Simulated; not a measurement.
Isolated molecules relaxed with PBE0-D4/def2-TZVP; ΔE leaves out vibrations. CCSD(T)/CBS is the MP2 limit (def2-TZVPP, def2-QZVPP) plus CCSD(T) − MP2 in def2-TZVPP, frozen cores. This one scheme is used for every species. DFT in def2-TZVPP. B3LYP here is the variant with VWN-RPA as its local correlation; programs differ in this. HSE06 is defined as in plane-wave codes. For Ge outer-core shells are correlated without core-valence functions, which leaves a few kJ/mol of doubt a bond. Scalar relativity is left out up to krypton. One conformer a species, not always the lowest.

Reaction (ligand exchange at a Ge–C bond): `[CH3][GeH]([F])[F]` + `CCO` → `CC[O][GeH]([F])[F]` + CH₄

```json
{"level": "LDA (SPW92)", "ΔE (kcal/mol)": "-8.7", "difference from CCSD(T)/CBS": "1.8"}
{"level": "PBE-D4", "ΔE (kcal/mol)": "-9.4", "difference from CCSD(T)/CBS": "1.1"}
{"level": "revPBE-D4", "ΔE (kcal/mol)": "-9.8", "difference from CCSD(T)/CBS": "0.7"}
{"level": "BLYP-D4", "ΔE (kcal/mol)": "-11.6", "difference from CCSD(T)/CBS": "-1.1"}
{"level": "r2SCAN-D4", "ΔE (kcal/mol)": "-11.4", "difference from CCSD(T)/CBS": "-0.9"}
{"level": "B97M-V", "ΔE (kcal/mol)": "-12.2", "difference from CCSD(T)/CBS": "-1.7"}
{"level": "PBE0-D4", "ΔE (kcal/mol)": "-9.4", "difference from CCSD(T)/CBS": "1.1"}
{"level": "r2SCANh-D4", "ΔE (kcal/mol)": "-11.2", "difference from CCSD(T)/CBS": "-0.7"}
{"level": "r2SCAN0-D4", "ΔE (kcal/mol)": "-10.9", "difference from CCSD(T)/CBS": "-0.4"}
{"level": "HSE06-D4", "ΔE (kcal/mol)": "-9.4", "difference from CCSD(T)/CBS": "1.1"}
{"level": "BHLYP-D4", "ΔE (kcal/mol)": "-12.0", "difference from CCSD(T)/CBS": "-1.5"}
{"level": "CAM-B3LYP-D4", "ΔE (kcal/mol)": "-11.6", "difference from CCSD(T)/CBS": "-1.1"}
{"level": "ωB97X-V", "ΔE (kcal/mol)": "-11.0", "difference from CCSD(T)/CBS": "-0.5"}
{"level": "B2PLYP", "ΔE (kcal/mol)": "-11.6", "difference from CCSD(T)/CBS": "-1.1"}
{"level": "PBE-QIDH", "ΔE (kcal/mol)": "-10.4", "difference from CCSD(T)/CBS": "0.1"}
{"level": "PBE", "ΔE (kcal/mol)": "-8.8", "difference from CCSD(T)/CBS": "1.7"}
{"level": "BLYP", "ΔE (kcal/mol)": "-10.5", "difference from CCSD(T)/CBS": "0.0"}
{"level": "r2SCAN", "ΔE (kcal/mol)": "-11.2", "difference from CCSD(T)/CBS": "-0.7"}
{"level": "PBE0", "ΔE (kcal/mol)": "-8.8", "difference from CCSD(T)/CBS": "1.7"}
{"level": "B3LYP", "ΔE (kcal/mol)": "-10.5", "difference from CCSD(T)/CBS": "0.0"}
{"level": "r2SCANh", "ΔE (kcal/mol)": "-10.9", "difference from CCSD(T)/CBS": "-0.4"}
{"level": "r2SCAN0", "ΔE (kcal/mol)": "-10.6", "difference from CCSD(T)/CBS": "-0.1"}
{"level": "HSE06", "ΔE (kcal/mol)": "-8.9", "difference from CCSD(T)/CBS": "1.6"}
{"level": "BHLYP", "ΔE (kcal/mol)": "-11.2", "difference from CCSD(T)/CBS": "-0.7"}
{"level": "CAM-B3LYP", "ΔE (kcal/mol)": "-11.0", "difference from CCSD(T)/CBS": "-0.5"}
{"level": "LC-ωPBE", "ΔE (kcal/mol)": "-9.3", "difference from CCSD(T)/CBS": "1.2"}
{"level": "HF/def2-SVP", "ΔE (kcal/mol)": "-12.4", "difference from CCSD(T)/CBS": "-1.9"}
{"level": "MP2/def2-SVP", "ΔE (kcal/mol)": "-14.4", "difference from CCSD(T)/CBS": "-3.9"}
{"level": "CCSD/def2-SVP", "ΔE (kcal/mol)": "-13.5", "difference from CCSD(T)/CBS": "-3.0"}
{"level": "CCSD(T)/def2-SVP", "ΔE (kcal/mol)": "-13.8", "difference from CCSD(T)/CBS": "-3.3"}
{"level": "HF/def2-TZVPP", "ΔE (kcal/mol)": "-13.0", "difference from CCSD(T)/CBS": "-2.5"}
{"level": "MP2/def2-TZVPP", "ΔE (kcal/mol)": "-11.9", "difference from CCSD(T)/CBS": "-1.4"}
{"level": "SCS-MP2/def2-TZVPP", "ΔE (kcal/mol)": "-12.4", "difference from CCSD(T)/CBS": "-1.9"}
{"level": "CCSD/def2-TZVPP", "ΔE (kcal/mol)": "-11.4", "difference from CCSD(T)/CBS": "-0.9"}
{"level": "CCSD(T)/def2-TZVPP", "ΔE (kcal/mol)": "-11.6", "difference from CCSD(T)/CBS": "-1.1"}
{"level": "HF/def2-QZVPP", "ΔE (kcal/mol)": "-13.2", "difference from CCSD(T)/CBS": "-2.7"}
{"level": "MP2/def2-QZVPP", "ΔE (kcal/mol)": "-11.4", "difference from CCSD(T)/CBS": "-0.9"}
{"level": "SCS-MP2/def2-QZVPP", "ΔE (kcal/mol)": "-11.9", "difference from CCSD(T)/CBS": "-1.4"}
{"level": "HF/CBS(def2)", "ΔE (kcal/mol)": "-13.2", "difference from CCSD(T)/CBS": "-2.7"}
{"level": "CCSD/CBS(def2)", "ΔE (kcal/mol)": "-10.3", "difference from CCSD(T)/CBS": "0.2"}
{"level": "CCSD(T)/CBS", "ΔE (kcal/mol)": "-10.5", "difference from CCSD(T)/CBS": "0"}
```

Largest T1 diagnostic among the species: 0.012.

At CCSD(T), def2-SVP lies −3.3 kcal/mol from the extrapolated value and def2-TZVPP −1.1 kcal/mol. The D4 term adds −0.9 kcal/mol with B3LYP and −0.5 kcal/mol with PBE0; it sums over pairs of atoms, weighted by their polarisabilities, and B3LYP, whose exchange is more repulsive, gets the larger term. In def2-TZVPP, CCSD(T) changes the Hartree–Fock value by +1.4 kcal/mol (the triples alone add −0.2 kcal/mol) and MP2 changes it by +1.0 kcal/mol.

CCSD(T)/CBS has its own doubt, a few kJ/mol and more with outer-core shells, so smaller differences from it don't rank the levels.

Wall-clock times of runs on species here (5 to 12 atoms): BLYP-D4/def2-TZVPP single point (4 runs), 0.25 to 17 s each on 2 threads, plus one NVIDIA H100 GPU for one of the runs; PBE0-D4/def2-TZVPP single point (4 runs), 0.25 to 17 s each on 2 threads, plus one NVIDIA H100 GPU for one of the runs; r2SCAN-D4/def2-TZVPP single point (4 runs), 0.6 to 19 s each on 2 threads, plus one NVIDIA H100 GPU for one of the runs; r2SCANh-D4/def2-TZVPP single point (4 runs), 0.7 to 17 s each on 2 threads, plus one NVIDIA H100 GPU for one of the runs; PBE0-D4/def2-TZVP relaxation (4 runs), 0.85 to 35 s each on 2 threads, plus one NVIDIA H100 GPU for one of the runs; PBE0-D4/def2-TZVP vibrational analysis (4 runs), 1.7 s to 2.6 min each on 2 threads, plus one NVIDIA H100 GPU for one of the runs. The processor wasn't recorded. Some GPUs were shared, and the program was a development build.
